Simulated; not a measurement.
Reactions of `B[Se][SiH2]Cl`.

Gas-phase electronic energies from the program, PBE0-D4/def2-TZVP geometries. CBS: MP2 limit from def2 TZ/QZ plus the TZ coupled-cluster correction, frozen cores. This one scheme is used for every species. Functionals use def2-TZVPP. For Ge, Se outer-core shells are correlated without core-valence functions, which leaves a few kJ/mol of doubt a bond. Scalar relativity is left out up to krypton. Each species was taken in one conformer, which may not be the lowest.

```tsv
reaction	PBE-D4 (kJ/mol)	CCSD(T)/CBS(def2) (kJ/mol)
`B[Se][SiH2]Cl` + `CN[SiH3]` → `BN(C)[SiH3]` + `Cl[SiH2][SeH]`	-53	-56
`B[Se][SiH2]Cl` + `[SiH3][SiH3]` → `B[Se][SiH2][SiH3]` + `[SiH3]Cl`	2	0
`B[Se][SiH2]Cl` + CH₄ → `B[Se][SiH2]C` + HCl	95	96
`B[Se][SiH2]Cl` + `CC[NH][GeH3]` → `CC[N]([GeH3])[SiH2]Cl` + `B[SeH]`	-14	-22
`B[Se][SiH2]Cl` → `B[SeH]` + `[SiH]Cl`	247	254
`B[Se][SiH2]Cl` + `CCO` → `B[Se]C(C)O` + `[SiH3]Cl`	77	83
`B[Se][SiH2]Cl` + SiH₄ → `B[Se][SiH2][SiH3]` + HCl	76	91
`B[Se][SiH2]Cl` + `CC` → `B[Se]CC` + `[SiH3]Cl`	94	94
`B[Se][SiH2]Cl` + `CC[CH2][ZnH]` → `BC[CH2][ZnH]` + `C[Se][SiH2]Cl`	90	94
`B[Se][SiH2]Cl` + `C[SiH](N)Cl` → `C[SiH](Cl)N[SiH2]Cl` + `B[SeH]`	-6	-12
```

Largest T1 diagnostic: 0.014, for `B[Se][SiH2][SiH3]`.

Wall-clock times of runs on species here: PBE0-D4/def2-TZVP vibrational analysis (17 runs), 1.5 s to 3.8 min each. They ran on 2 to 4 threads of AMD EPYC 7R13 or Intel Xeon 6975P-C (where recorded), plus one NVIDIA H100 GPU for 3 of the runs. Some shared hosts and GPUs; development build.
